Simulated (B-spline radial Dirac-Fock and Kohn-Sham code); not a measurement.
## Dipole and non-dipole photoemission parameters of Cf⁴⁺ 5p1/2

System: californium as Cf⁴⁺ in the configuration [Rn] 5f8; threshold 389.1 eV (orbital energy of the model). The computed values come from a radial B-spline solver: Dirac-Hartree-Slater photoionisation with a Latter tail; cross sections with all multipoles, angular parameters from the dipole term and its interference with E2.

```tsv
hν (eV)	σ (kb)	β	γ	δ
400	72.0	1.333	0.553	-0.027
444	51.6	0.800	0.532	-0.015
504	36.2	0.302	0.232	0.030
544	30.2	0.112	0.090	0.052
600	24.7	-0.022	-0.009	0.071
658	21.1	-0.047	-0.020	0.079
765	?	?	?	?
972	13.5	0.477	0.411	0.048
1030	12.8	0.580	0.482	0.041
1253.6	10.8	0.896	0.667	0.018
1540	8.76	1.156	0.745	0.000
1700	7.90	1.256	0.741	-0.006
3580	3.29	1.655	0.301	-0.017
3750	3.08	1.665	0.267	-0.017
3830	2.99	1.670	0.252	-0.017
4000	2.82	1.678	0.222	-0.017
4760	2.19	1.702	0.117	-0.016
5414.7	1.80	1.713	0.059	-0.016
13000	0.389	1.666	0.317	-0.010
13700	0.351	1.658	0.371	-0.009
```

Question: Give the values at 765 eV.

Answer: σ = 17.2 kb, β = 0.079, γ = 0.097, δ = 0.075.
